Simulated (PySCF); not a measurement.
Isomers of C6H9FOSi.

All values: PBE0/pcSseg-1 (PySCF) at GFN2-xTB geometries, gas phase, one conformer each.

Problem. Rank by LUMO energy, highest first.
A. `[CH3:1][C:2]#[C:3][C@@H:4]1[CH2:5][CH2:6][O:7][Si@H:8]1[F:9]` with C3–C4–C5–C6 -87°, C4–C5–C6–O7 -40°, C5–C6–O7–Si8 28°, C6–O7–Si8–F9 -124°
B. `[CH:1]#[C:2]/[CH:3]=[C:4](\[CH2:5][CH2:6][F:7])[SiH2:8][OH:9]` with C3–C4–C5–C6 86°, C4–C5–C6–F7 66°, C3–C4–Si8–O9 -162°, C4–Si8–O9–H 49°
C. `[CH2:1]=[CH:2][C:3]1=[C:4]([F:5])[Si@H:6]([O:7][CH3:8])[CH2:9]1` with C1–C2–C3–C4 180°, C4–Si6–O7–C8 90°
D. `[CH3:1][CH2:2][C:3]1=[CH:4][Si@H:5]([F:6])[CH:7]=[CH:8][O:9]1` with C1–C2–C3–C4 106°
E. `[CH2:1]=[CH:2][Si@@H:3]([C:4]#[C:5][CH2:6][F:7])[O:8][CH3:9]` with C1–C2–Si3–C4 64°, C2–Si3–O8–C9 -175°
F. `[CH3:1][C:2]#[C:3][CH2:4][SiH2:5][O:6]/[CH:7]=[CH:8]\[F:9]` with C3–C4–Si5–O6 -177°, C4–Si5–O6–C7 180°, Si5–O6–C7–C8 0°

Solution. A (0.85 eV), F (0.68 eV), D (-0.44 eV), E (-0.65 eV), C (-1.06 eV), B (-1.43 eV).

Problem. Rank by HOMO energy, highest first.
A. `[CH3:1][CH2:2][O:3][Si@H:4]1[CH:5]=[CH:6][CH:7]=[C:8]1[F:9]` with C1–C2–O3–Si4 -176°, C2–O3–Si4–C5 -173°
B. `[CH2:1]=[CH:2][Si@@H:3]([C:4]#[C:5][CH2:6][F:7])[O:8][CH3:9]` with C1–C2–Si3–C4 64°, C2–Si3–O8–C9 -175°
C. `[CH3:1][SiH:2]([CH3:3])[c:4]1[o:5][cH:6][cH:7][c:8]1[F:9]` with C1–Si2–C4–O5 60°
D. `[CH3:1][C:2]#[C:3][C@@H:4]1[CH2:5][CH2:6][O:7][Si@H:8]1[F:9]` with C3–C4–C5–C6 -87°, C4–C5–C6–O7 -40°, C5–C6–O7–Si8 28°, C6–O7–Si8–F9 -124°
E. `[CH:1]#[C:2][C@@H:3]1[CH2:4][O:5][CH2:6][C@@H:7]([F:8])[SiH2:9]1` with C2–C3–C4–O5 176°, C3–C4–O5–C6 76°, C4–O5–C6–C7 -69°, O5–C6–C7–F8 -72°
F. `[CH3:1][C:2]#[C:3][Si@@H:4]1[O:5][CH2:6][CH2:7][C@H:8]1[F:9]` with C3–Si4–O5–C6 -121°, Si4–O5–C6–C7 27°, O5–C6–C7–C8 -39°, C6–C7–C8–F9 -85°

Solution. A (-6.47 eV), C (-6.69 eV), D (-7.15 eV), E (-7.43 eV), F (-7.65 eV), B (-7.99 eV).

Problem. Rank by dipole moment, lowest first.
A. `[CH2:1]=[CH:2][C:3]1=[C:4]([F:5])[Si@H:6]([O:7][CH3:8])[CH2:9]1` with C1–C2–C3–C4 180°, C4–Si6–O7–C8 90°
B. `[CH:1]#[C:2][C@@H:3]1[CH2:4][O:5][CH2:6][C@@H:7]([F:8])[SiH2:9]1` with C2–C3–C4–O5 176°, C3–C4–O5–C6 76°, C4–O5–C6–C7 -69°, O5–C6–C7–F8 -72°
C. `[CH3:1][CH2:2][C:3]1=[CH:4][Si@H:5]([F:6])[CH:7]=[CH:8][O:9]1` with C1–C2–C3–C4 106°
D. `[CH3:1][CH2:2][O:3][Si@H:4]1[CH:5]=[CH:6][CH:7]=[C:8]1[F:9]` with C1–C2–O3–Si4 -176°, C2–O3–Si4–C5 -173°
E. `[CH3:1][C:2]#[C:3][Si@@H:4]1[O:5][CH2:6][CH2:7][C@H:8]1[F:9]` with C3–Si4–O5–C6 -121°, Si4–O5–C6–C7 27°, O5–C6–C7–C8 -39°, C6–C7–C8–F9 -85°
F. `[CH3:1][SiH:2]([CH3:3])[c:4]1[o:5][cH:6][cH:7][c:8]1[F:9]` with C1–Si2–C4–O5 60°

Solution. F (0.80 D), D (1.13 D), A (1.73 D), B (2.21 D), C (2.40 D), E (2.96 D).

All values together:

```csv
SMILES,μ (D),HOMO (eV),LUMO (eV),lowest IAO charge (e),highest IAO charge (e),lowest Hirshfeld charge (e),highest Hirshfeld charge (e)
C#C[C@@H]1COC[C@H](F)[SiH2]1,1.04,-7.54,0.44,-0.411 (C),+0.759 (Si),-0.138 (O),+0.344 (Si)
C=C[Si@@H](C#CCF)OC,1.09,-7.99,-0.65,-0.632 (O),+1.153 (Si),-0.221 (O),+0.428 (Si)
CC#C[Si@@H]1OCC[C@H]1F,2.96,-7.65,-0.14,-0.650 (O),+1.130 (Si),-0.239 (O),+0.424 (Si)
CC#CC[SiH2]O/C=C\F,0.78,-6.87,0.68,-0.576 (O),+1.028 (Si),-0.192 (O),+0.402 (Si)
CCC1=C[Si@H](F)C=CO1,2.40,-7.23,-0.44,-0.555 (C),+1.194 (Si),-0.220 (F),+0.405 (Si)
C[SiH](C)c1occc1F,0.80,-6.69,-0.14,-0.720 (C),+0.931 (Si),-0.215 (C),+0.372 (Si)
C=C[C@@H]1C(=C)[C@@H]1O[SiH2]F,2.83,-7.22,-0.54,-0.614 (O),+1.285 (Si),-0.211 (O/F),+0.464 (Si)
C#C[C@@H]1COC[C@@H](F)[SiH2]1,2.21,-7.43,0.60,-0.409 (C),+0.760 (Si),-0.140 (O),+0.344 (Si)
C=CC1=C(F)[Si@H](OC)C1,1.73,-6.61,-1.06,-0.624 (O),+1.114 (Si),-0.221 (O),+0.418 (Si)
CC#C[C@@H]1CCO[Si@H]1F,2.86,-7.15,0.85,-0.650 (O),+1.400 (Si),-0.237 (O),+0.494 (Si)
CCO[Si@H]1C=CC=C1F,1.13,-6.47,-1.59,-0.628 (O),+1.119 (Si),-0.214 (O),+0.412 (Si)
C#C/C=C(\CCF)[SiH2]O,2.53,-7.19,-1.43,-0.794 (O),+1.017 (Si),-0.308 (O),+0.392 (Si)
```

Conformers: `[CH:1]#[C:2][C@@H:3]1[CH2:4][O:5][CH2:6][C@H:7]([F:8])[SiH2:9]1` with C2–C3–C4–O5 180°, C3–C4–O5–C6 74°, C4–O5–C6–C7 -74°, O5–C6–C7–F8 178°; `[CH2:1]=[CH:2][Si@@H:3]([C:4]#[C:5][CH2:6][F:7])[O:8][CH3:9]` with C1–C2–Si3–C4 64°, C2–Si3–O8–C9 -175°; `[CH3:1][C:2]#[C:3][Si@@H:4]1[O:5][CH2:6][CH2:7][C@H:8]1[F:9]` with C3–Si4–O5–C6 -121°, Si4–O5–C6–C7 27°, O5–C6–C7–C8 -39°, C6–C7–C8–F9 -85°; `[CH3:1][C:2]#[C:3][CH2:4][SiH2:5][O:6]/[CH:7]=[CH:8]\[F:9]` with C3–C4–Si5–O6 -177°, C4–Si5–O6–C7 180°, Si5–O6–C7–C8 0°; `[CH3:1][CH2:2][C:3]1=[CH:4][Si@H:5]([F:6])[CH:7]=[CH:8][O:9]1` with C1–C2–C3–C4 106°; `[CH3:1][SiH:2]([CH3:3])[c:4]1[o:5][cH:6][cH:7][c:8]1[F:9]` with C1–Si2–C4–O5 60°; `[CH2:1]=[CH:2][C@@H:3]1[C:4](=[CH2:5])[C@@H:6]1[O:7][SiH2:8][F:9]` with C1–C2–C3–C4 -156°, C4–C6–O7–Si8 -36°, C6–O7–Si8–F9 163°; `[CH:1]#[C:2][C@@H:3]1[CH2:4][O:5][CH2:6][C@@H:7]([F:8])[SiH2:9]1` with C2–C3–C4–O5 176°, C3–C4–O5–C6 76°, C4–O5–C6–C7 -69°, O5–C6–C7–F8 -72°; `[CH2:1]=[CH:2][C:3]1=[C:4]([F:5])[Si@H:6]([O:7][CH3:8])[CH2:9]1` with C1–C2–C3–C4 180°, C4–Si6–O7–C8 90°; `[CH3:1][C:2]#[C:3][C@@H:4]1[CH2:5][CH2:6][O:7][Si@H:8]1[F:9]` with C3–C4–C5–C6 -87°, C4–C5–C6–O7 -40°, C5–C6–O7–Si8 28°, C6–O7–Si8–F9 -124°; `[CH3:1][CH2:2][O:3][Si@H:4]1[CH:5]=[CH:6][CH:7]=[C:8]1[F:9]` with C1–C2–O3–Si4 -176°, C2–O3–Si4–C5 -173°; `[CH:1]#[C:2]/[CH:3]=[C:4](\[CH2:5][CH2:6][F:7])[SiH2:8][OH:9]` with C3–C4–C5–C6 86°, C4–C5–C6–F7 66°, C3–C4–Si8–O9 -162°, C4–Si8–O9–H 49°.

Run times: 12 timed runs behind this (PBE0/pcSseg-1 NMR shielding; inputs of 18 atoms) needed 29 s to 2.2 min of wall time each (median 90 s), on one thread of various Arm Neoverse and Intel Xeon processors (where recorded). Some hosts were shared with other jobs, which can slow a run.
